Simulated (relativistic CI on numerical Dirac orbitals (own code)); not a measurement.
## Sensitivity of the levels of Th⁶⁰⁺ to α and to the nuclear radius

Method of calculation: Dirac-Coulomb-Breit CI, separate exchange-only KLI orbitals for each configuration, derivatives by finite differences, unscaled Slater integrals, QED left out (own radial code, finite nucleus).

CI space (outside the closed core [Ar] 3d10): 4s2, 4s 4p, 4p2, 4s 4d, 4s 4f, 4d2, 4p 4d, 4f2. Levels of other configurations are missing.

With x = (α/α₀)² − 1 an excitation energy changes as ω = ω₀ + qx; K = 2q/ω₀ is the relative enhancement. Terms are leading LS components, so labels can repeat. The field-shift factor is F = δν/δ⟨r²⟩ for the transition from the lowest level.

Lowest level 4s2 1S_0.

```csv
Level,ω₀ (cm⁻¹),q (cm⁻¹),F (GHz/fm²)
4s 4p 3P°_0,1030867,284100,-10500
4s 4p 3P°_1,1117112,304500,-10500
4p2 3P_0,2344998,611700,-21100
4s 4p 3P°_2,3322063,3.405e+06,-11800
4s 4p 1P°_1,3509264,3.401e+06,-11800
4p2 3P_1,4562785,3.712e+06,-22400
4p2 1D_2,4576025,3.703e+06,-21900
4s 4d 3D_1,5076778,3.518e+06,-11700
4s 4d 3D_2,5132674,3.545e+06,-12100
4s 4d 3D_3,5546610,4.01e+06,-11700
4s 4d 1D_2,5642095,4.028e+06,-12000
4p 4d 3F°_2,6158900,3.816e+06,-22400
4p 4d 3D°_1,6357406,3.835e+06,-22400
```

At this charge energies of transitions that change n are usually good to better than 1 %, and those within a shell (Δn = 0) to a few per cent.

Which transition from the lowest level has the largest |K|?

4s 4p 3P°_2 at 3322063 cm⁻¹, K = 2.05.
